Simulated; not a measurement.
`OC(O)C[SiH3]` → `C[Si](C)(O)O`  (isomerisation)

Computed with an electronic-structure code on PBE0-D4/def2-TZVP structures; ΔE is electronic, products minus reactants. CCSD(T)/CBS is the MP2 limit (def2-TZVPP, def2-QZVPP) plus CCSD(T) − MP2 in def2-TZVPP, frozen cores. DFT in def2-TZVPP. B3LYP here is the variant with VWN-RPA as its local correlation; programs differ in this. Each species was taken in one conformer, which may not be the lowest.

| level | ΔE (kJ/mol) |
| --- | --- |
| r2SCAN-D4 | -380.1 |
| B3LYP-D4 | -375.1 |
| r2SCAN0-D4 | -383.8 |
| CAM-B3LYP-D4 | -376.4 |
| revPBE | -357.5 |
| B3LYP | -375.2 |
| CCSD(T)/def2-TZVPP | -373.8 |
| HF/CBS(def2) | -385.3 |

Q: What does CCSD(T)/CBS give? (Best estimate.)

A: Computed: -382.7 kJ/mol. The listed levels differ from it by 2.6, 7.6, -1.1, 6.3, 25.2, 7.5, 8.9, -2.6 kJ/mol.

Q: What do rigid-rotor, harmonic-oscillator terms from PBE0-D4/def2-TZVP frequencies (298.15 K, 1 bar) make of the CCSD(T)/CBS value? (Estimate.)

A: The calculation gave: ΔZPE = +3.6 kJ/mol, ΔH = -374.8 kJ/mol, ΔS = 27 J/(mol·K), ΔG = -382.8 kJ/mol.

Largest T1 diagnostic among the species: 0.011.

Leaving LDA and LC-ωPBE aside and taking each functional with its dispersion term where it has one, the values, not all of them listed here, spread over 31.6 kJ/mol, from BHLYP-D4 to revPBE-D4. LDA lies +9.2 kJ/mol from PBE without D4. At CCSD(T), def2-SVP lies +77.0 kJ/mol from the extrapolated value and def2-TZVPP +8.8 kJ/mol. From r2SCAN to r2SCAN0 (25 % exact exchange), in def2-TZVPP and without D4, ΔE moves by −3.6 kJ/mol.

CCSD(T)/CBS has its own doubt, a few kJ/mol and more with outer-core shells, so smaller differences from it don't rank the levels.

Wall-clock times of runs on species here (13 atoms): revPBE-D4/def2-TZVPP single point (2 runs), 2 to 2.7 s each; CAM-B3LYP-D4/def2-TZVPP single point (2 runs), 3.6 to 4.4 s each; CCSD(T)/def2-SVP single point (2 runs), 7 to 8.5 s each; CCSD(T)/def2-TZVPP single point (2 runs), 3.9 to 4.7 min each. They ran on 4 threads of Arm Neoverse V1 or Arm Neoverse V2 (where recorded). Some hosts were shared with other jobs. The program was a development build.
